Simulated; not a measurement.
## Molecular dynamics of CH₄ISi, charge +1

input.yaml

```yaml
crystal:
  periodic: [false, false, false]
  atoms:
    - { symbol: Si, position_ang: [-0.729434, 0.530452, -0.182721] }
    - { symbol: C, position_ang: [0.787461, -0.617038, 0.066751] }
    - { symbol: I, position_ang: [1.817763, -0.918722, 1.738146] }
    - { symbol: H, position_ang: [-1.757624, -0.420594, -0.687614] }
    - { symbol: H, position_ang: [-0.246983, 1.444709, -1.254692] }
    - { symbol: H, position_ang: [-1.044085, 1.17879, 1.107386] }
    - { symbol: H, position_ang: [1.172901, -1.197597, -0.787254] }
total_charge: 1
basis:
  gaussian: { orbitals: def2-SVP }
hamiltonian:
  xc: b3lyp
  dispersion: d4
md:
  timestep: 2.5
  n_steps: 40
  ensemble: nvt_nose_hoover
  temperature: 200.0
  initial_velocities: maxwell_boltzmann
  seed: 270673
scf:
  lower_state_search: "off"
```

Command:

```bash
$ dft run input.yaml --threads 2 --pin off --max-ram 3072MiB --backend cpu --events-out ev --progress --plain --runs-dir out
```

It starts from a relaxed structure.

Output, in part (step lines, the closing report, with atoms numbered from 0):

```
md step     0: t =     0.00 fs  T =   200.0 K  F+E_penalty+E_count = -17070.89059877 eV  E_kin = 0.129260 eV  conserved = -17070.76133877 eV  (14 SCF iters)
[... lines left out ...]
Total energy: -17070.83594981 eV, -627.3416501274 hartree
Atom 0 at    -0.726470     0.539541    -0.194204 Å, force    -0.449272    -0.089539     0.853166 eV/Å
Atom 1 at     0.723805    -0.703198     0.095243 Å, force    -0.103695    -0.269688    -0.249900 eV/Å
Atom 2 at     1.824101    -0.911936     1.736418 Å, force    -0.019273     0.058707    -0.018724 eV/Å
Atom 3 at    -1.675320    -0.114744    -1.136350 Å, force     0.163808    -0.002192     0.045927 eV/Å
Atom 4 at    -0.020291     1.700417    -0.794577 Å, force     0.050904     0.084364     0.018013 eV/Å
Atom 5 at    -1.305151     0.766628     1.202498 Å, force     0.324869     0.034494    -0.757238 eV/Å
Atom 6 at     1.002991    -1.427891    -0.695707 Å, force     0.032658     0.183855     0.108757 eV/Å
Dipole moment:    -0.337424     0.100880    -0.474112 e Å
```

The steps, from the saved trajectory:

```
time (fs)  T (K)  potential energy less start (eV)  conserved less start (meV/atom)
      0.0    200                             0.000                             0.00
      2.5    140                             0.051                             1.78
      5.0    103                             0.071                             1.13
      7.5     81                             0.089                             1.77
     10.0     86                             0.084                             1.42
     12.5    129                             0.055                             1.25
     15.0    152                             0.034                             0.33
     17.5     94                             0.085                             2.20
     20.0     84                             0.083                             1.07
     22.5     73                             0.096                             1.74
     25.0    105                             0.074                             1.55
     27.5    161                             0.031                             0.49
     30.0    127                             0.061                             1.55
     32.5     93                             0.084                             1.55
     35.0     77                             0.092                             1.29
     37.5     68                             0.101                             1.66
     40.0    114                             0.069                             1.31
     42.5    149                             0.043                             0.66
     45.0    112                             0.076                             1.90
     47.5     88                             0.085                             0.79
     50.0     46                             0.120                             1.90
     52.5     61                             0.108                             1.43
     55.0    120                             0.070                             1.29
     57.5    125                             0.065                             0.90
     60.0     88                             0.097                             1.87
     62.5     75                             0.098                             0.74
     65.0     49                             0.128                             2.51
     67.5    109                             0.081                             1.23
     70.0    160                             0.050                             1.34
     72.5    167                             0.046                             1.17
     75.0    136                             0.070                             1.37
     77.5     79                             0.112                             1.94
     80.0     66                             0.122                             2.06
     82.5    119                             0.087                             1.72
     85.0    156                             0.059                             0.88
     87.5    142                             0.078                             1.88
     90.0    126                             0.083                             0.91
     92.5     74                             0.133                             2.94
     95.0    110                             0.098                             1.04
     97.5    147                             0.082                             1.87
    100.0    182                             0.055                             0.94
```

The run went to its last step. The conserved energy stayed within 2.9 meV per atom of its start (net change 0.94 meV per atom), so the integration is sound. The mean temperature of the second half is 44 % below the set value. A step of 2.5 fs is long for free X–H stretches (periods near 10 fs) and can bias their spread and the temperature. A run of 0.1 ps of so small a system gives no equilibrium averages. Limits of this set-up: the dipole of an ion depends on the origin.

The same pairs are bonded in the first frame and the last. Pairs count as bonded within 1.25 times the sum of covalent radii (0.12 Å more for H–H).

Last frame:

```xyz
7
Properties=species:S:1:pos:R:3
Si -0.727 0.539 -0.194
C 0.724 -0.703 0.095
I 1.824 -0.912 1.736
H -1.675 -0.115 -1.136
H -0.020 1.700 -0.795
H -1.305 0.767 1.202
H 1.003 -1.428 -0.696
```

Time of the run: 93 s on 2 threads of Arm Neoverse N1, on a shared host, peak memory 0.15 GiB.
